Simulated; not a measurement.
Computed with an electronic-structure code on PBE0-D4/def2-TZVP structures; ΔE is electronic, products minus reactants. CCSD(T)/CBS adds triple-zeta CCSD(T) − MP2 to the extrapolated MP2 energy (def2 sets, frozen cores). This one scheme is used for every species. Functionals use def2-TZVPP. For Br outer-core shells are correlated without core-valence functions, which leaves a few kJ/mol of doubt a bond. Scalar relativity is left out up to krypton. One conformer a species, not always the lowest.

Reaction (substitution at a C–C bond): `CC[Si](N)(O)Br` + `OCCO` → `COCCO` + `C[Si](N)(O)Br`

```csv
level,ΔE (eV)
r2SCAN-D4,0.21
ωB97M-V,0.25
B2PLYP,0.21
PBE,0.22
MP2/def2-TZVPP,0.30
SCS-MP2/def2-TZVPP,0.25
HF/def2-QZVPP,0.12
SCS-MP2/def2-QZVPP,0.26
```

Question: What does CCSD(T)/CBS give? (Estimate.)

Answer: the program gave: +0.27 eV. The listed levels differ from it by -0.06, -0.02, -0.06, -0.05, 0.03, -0.02, -0.15, -0.01 eV.

Largest T1 diagnostic among the species: 0.010.

The D4 term adds +0.04 eV with B3LYP and +0.02 eV with PBE0; it sums over pairs of atoms, weighted by their polarisabilities, and B3LYP, whose exchange is more repulsive, gets the larger term. In def2-TZVPP, CCSD(T) changes the Hartree–Fock value by +0.13 eV (the triples alone add +0.01 eV) and MP2 changes it by +0.17 eV.

B3LYP here is the variant with VWN-RPA as its local correlation; programs differ in this.

CCSD(T)/CBS has its own doubt, a few kJ/mol and more with outer-core shells, so smaller differences from it don't rank the levels.

Wall-clock times of runs on species here (10 to 14 atoms): PBE0-D4/def2-TZVPP single point (4 runs), 2.9 to 7 s each on 2 threads, plus one NVIDIA H100 GPU for one of the runs; PBE0-D4/def2-TZVP relaxation (4 runs), 16 to 38 s each on 2 threads, plus one NVIDIA H100 GPU for 3 of the runs. The processor was AMD EPYC 7R13. The hosts and some GPUs were shared, so the times are rough. The program was a development build.
